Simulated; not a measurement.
A made-up structure of C2H3ClSi, singlet:

```json
{"atom": "Cl1", "x (Å)": "-1.5446", "y (Å)": "-1.6981", "z (Å)": "-0.2174"}
{"atom": "Si2", "x (Å)": "-0.5716", "y (Å)": "0.0129", "z (Å)": "-0.4364"}
{"atom": "C3", "x (Å)": "0.1379", "y (Å)": "0.4295", "z (Å)": "0.8562"}
{"atom": "C4", "x (Å)": "0.9331", "y (Å)": "-0.1581", "z (Å)": "-0.2025"}
{"atom": "H5", "x (Å)": "-1.0469", "y (Å)": "1.0733", "z (Å)": "-1.3819"}
{"atom": "H6", "x (Å)": "0.1956", "y (Å)": "0.7988", "z (Å)": "1.8234"}
{"atom": "H7", "x (Å)": "1.8965", "y (Å)": "-0.4582", "z (Å)": "-0.4414"}
```

It is relaxed with PBE-D4/def2-SVP and then PBE0-D4/def2-TZVP. Atoms count as bonded within 1.22 times the sum of their covalent radii (H–H: 0.88 Å). The end point is not checked to be a true minimum.

(1) Does its bonding change? (Judge from chemistry; the calculation decides.)

Results:

(1) Computed: No: no bond forms or breaks.

Where it ends: The first stage lowers the energy by 3.56 eV in 8 steps. It ends as C₂H₃ClSi (Cl[SiH]1C=C1):
```
7
angstrom
Cl -1.8956 -1.7081 -0.4755
Si -0.7074 -0.0398 -0.5091
C 0.2931 0.4458 0.8903
C 1.0293 -0.0983 -0.0900
H -1.3045 0.8965 -1.4772
H 0.5051 0.8339 1.8793
H 2.0799 -0.3300 -0.2177
```

For scale, one of the runs: PBE0-D4/def2-TZVP relaxation, 154 basis functions, launched by `dft run in.yaml --threads 2 --pin off --events-out ev --progress --plain --max-ram 4352MiB`. The run took about 21 s on 2 CPU threads of an AMD EPYC 7B13 (shared host).
